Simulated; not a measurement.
Born–Oppenheimer molecular dynamics of ClH$_{5}$OSi$_{2}$ (9 atoms, charge 0, multiplicity 1). It starts from a relaxed structure.

The calculation used RKS B3LYP-D4/6-31G.

```yaml
ensemble: NVT, Langevin thermostat
time_step: 0.5 fs
steps_asked: 166
set_temperature: 300 K
friction: 0.005 /fs
seed: 332796
```

First frame:

```xyz
9
Properties=species:S:1:pos:R:3
Si 0.052 -0.053 -0.170
O -0.527 -0.439 1.346
Si -1.438 -0.457 2.788
H -2.681 -1.272 2.581
H -0.594 -1.080 3.858
H -1.806 0.946 3.171
H 1.510 0.264 -0.110
Cl -0.935 1.778 -0.896
H -0.296 -1.120 -1.157
```

Question: What does the run give?

Answer: All steps were run.

```json
{
 "steps done": "166",
 "time covered": "83 fs",
 "mean temperature over the second half": "203 K",
 "spread of the potential energy over the second half": "5.7 meV per atom",
 "mean potential energy of the second half above the start": "19.0 meV per atom"
}
```

The mean temperature of the second half is 32 % below the set value. A run of 0.083 ps of so small a system gives no equilibrium averages. Limits of this set-up: no polarisation functions.

Question: What happens to the structure?

Answer: The same pairs are bonded in the first frame and the last. Pairs count as bonded within 1.25 times the sum of covalent radii (0.12 Å more for H–H). The details hang on the random start.

Question: How do temperature and energy run in time?

Answer: 
```csv
time (fs),T (K),potential energy less start (eV)
0,267,0.000
6.5,130,0.133
13,132,0.179
19.5,148,0.146
26,159,0.146
32.5,172,0.099
39,184,0.132
45.5,204,0.162
52,249,0.129
58.5,176,0.213
65,134,0.247
71.5,225,0.107
78,239,0.155
```

The run took 9 min on 1 thread of Arm Neoverse V1 (shared host), peak memory 0.13 GiB.
